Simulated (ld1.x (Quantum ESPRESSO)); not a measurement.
# u(r) = r·R(r): atom against pseudo-atom (Np)

Columns: radius, all-electron u(r) and pseudo u(r) of the 5f shell (level -17.57 eV) of neptunium in the configuration [Xe] 4f14 5d10 5f4 6s2 6p6 6d1 7s0 7p0; PW91, scalar-relativistic, TM scheme, ld1.x (Quantum ESPRESSO) 7.5.

```json
{"r (bohr)": "0.135", "all-electron": "0.2857", "pseudo": "-0.0033"}
{"r (bohr)": "0.270", "all-electron": "0.4204", "pseudo": "-0.0454"}
{"r (bohr)": "0.405", "all-electron": "0.0740", "pseudo": "-0.1824"}
{"r (bohr)": "0.540", "all-electron": "-0.3458", "pseudo": "-0.4157"}
{"r (bohr)": "0.675", "all-electron": "-0.6547", "pseudo": "-0.6694"}
{"r (bohr)": "0.810", "all-electron": "-0.8287", "pseudo": "-0.8529"}
{"r (bohr)": "0.945", "all-electron": "-0.8987", "pseudo": "-0.9302"}
{"r (bohr)": "1.080", "all-electron": "-0.9017", "pseudo": "-0.9239"}
{"r (bohr)": "1.215", "all-electron": "-0.8662", "pseudo": "-0.8750"}
{"r (bohr)": "1.350", "all-electron": "-0.8107", "pseudo": "-0.8123"}
{"r (bohr)": "1.485", "all-electron": "-0.7462", "pseudo": "-0.7462"}
{"r (bohr)": "1.620", "all-electron": "-0.6794", "pseudo": "-0.6794"}
{"r (bohr)": "1.755", "all-electron": "-0.6139", "pseudo": "-0.6139"}
{"r (bohr)": "1.890", "all-electron": "-0.5520", "pseudo": "-0.5520"}
{"r (bohr)": "2.025", "all-electron": "-0.4945", "pseudo": "-0.4945"}
{"r (bohr)": "2.160", "all-electron": "-0.4419", "pseudo": "-0.4419"}
{"r (bohr)": "2.295", "all-electron": "-0.3942", "pseudo": "-0.3942"}
{"r (bohr)": "2.430", "all-electron": "-0.3511", "pseudo": "-0.3511"}
{"r (bohr)": "2.565", "all-electron": "-0.3124", "pseudo": "-0.3124"}
{"r (bohr)": "2.700", "all-electron": "-0.2777", "pseudo": "-0.2777"}
{"r (bohr)": "2.835", "all-electron": "-0.2467", "pseudo": "-0.2467"}
{"r (bohr)": "2.970", "all-electron": "-0.2191", "pseudo": "-0.2191"}
{"r (bohr)": "3.105", "all-electron": "-0.1944", "pseudo": "-0.1944"}
{"r (bohr)": "3.240", "all-electron": "-0.1726", "pseudo": "-0.1726"}
{"r (bohr)": "3.375", "all-electron": "-0.1531", "pseudo": "-0.1531"}
{"r (bohr)": "3.510", "all-electron": "-0.1358", "pseudo": "-0.1358"}
```

**Question.** How many radial nodes do the two functions have?

**Answer.** The all-electron 5f function has n − l − 1 = 1; the pseudo-wave has 0, since the states of the same l below it are removed with the core.

**Question.** At about which radius was the pseudo-wave matched?

**Answer.** 1.60 bohr, where the columns begin to agree (steps of 0.14 bohr).

**Question.** Is the pseudo-wave norm-conserving?

**Answer.** Yes: the TM scheme keeps the norm inside the radius equal to the all-electron one, which fixes the energy derivative of the logarithmic derivative at the level.

Run time: the calculation behind this took 5.6 s (wall time) on one thread (processor not recorded).
